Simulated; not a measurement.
Results of a calculation; reference values are marked as such.
Polarisability of neutral americium, [Rn] 5f7 7s2, at imaginary frequency. Code: a radial shooting solver on a logarithmic mesh with Libxc functionals. Model: scalar-relativistic Kohn-Sham, LB94 model potential, spin-polarised, spherical densities, finite nucleus; open shells are filled with parallel spins first (spin-orbit coupling, left out, can overturn this in heavy ions); Fermi nuclear charge, rms radius 5.9048 fm. Response by self-consistent Sternheimer equations with the Hartree and adiabatic LDA kernel, the relativistic mass of each level held fixed and spin-orbit coupling left out.

w (hartree),alpha1(iw) (bohr^3)
0.00266,102.9
0.0143,102.1
0.0360,97.79
0.0697,86.33
0.118,67.50
0.186,46.90
0.280,30.41
0.413,19.49
0.605,12.71
0.892,8.322
1.35,5.232
2.12,2.988
3.59,1.455
6.94,0.5381
17.5,0.1186

Static values: alpha1 = 102.9 bohr^3 (15.26 angstrom^3; uncoupled 193.9). Recommended static value: 131 bohr^3 (Schwerdtfeger and Nagle, 2023 table).

Timing: the calculation behind this took 2.8 s of wall time on one thread (processor not recorded).
